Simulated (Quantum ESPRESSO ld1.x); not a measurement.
Task: The mean radii <r> (bohr) of the occupied orbitals of an atom or ion are listed with their occupations. Calculated with ld1.x of Quantum ESPRESSO 7.5: scalar-relativistic Kohn-Sham, LDA (Slater exchange, VWN5 correlation), spin-polarised, spherical densities, point nucleus.

| orbital | occ. | <r> |
|---|---|---|
| 1s up | 1 | 0.01456 |
| 1s down | 1 | 0.01456 |
| 2s up | 1 | 0.06119 |
| 2s down | 1 | 0.06119 |
| 2p up | 3 | 0.05641 |
| 2p down | 3 | 0.05641 |
| 3s up | 1 | 0.1579 |
| 3s down | 1 | 0.1579 |
| 3p up | 3 | 0.1612 |
| 3p down | 3 | 0.1612 |
| 3d up | 5 | 0.1463 |
| 3d down | 5 | 0.1463 |
| 4s up | 1 | 0.3440 |
| 4s down | 1 | 0.3440 |
| 4p up | 3 | 0.3690 |
| 4p down | 3 | 0.3690 |
| 4d up | 5 | 0.3844 |
| 4d down | 5 | 0.3844 |
| 4f up | 7 | 0.3877 |
| 4f down | 7 | 0.3876 |
| 5s up | 1 | 0.7306 |
| 5s down | 1 | 0.7305 |
| 5p up | 3 | 0.8248 |
| 5p down | 3 | 0.8242 |
| 5d up | 5 | 0.9930 |
| 5d down | 5 | 0.9896 |
| 6s up | 1 | 1.626 |
| 6s down | 1 | 1.620 |
| 6p up | 3 | 1.950 |
| 6p down | 1 | 1.951 |
| 7p up | 1 | 4.139 |

Name the element and its charge. Open shells, if any, are filled with parallel spins first.

Result: Z = 88, radium, charge +3: Ra3+ in [Hg] 6p4 7p1. The 1s radius gives Z: for a bare nucleus <r> = (2 gamma + 1)/(2Z) with gamma = sqrt(1 - (Z/c)^2), 0.01439 bohr for Z = 88, and screening makes it slightly larger (0.01456 here). The occupations add up to 85, and the charge is Z minus that.

Cost: the run behind this took 1.2 s of wall time on one thread (processor not recorded).
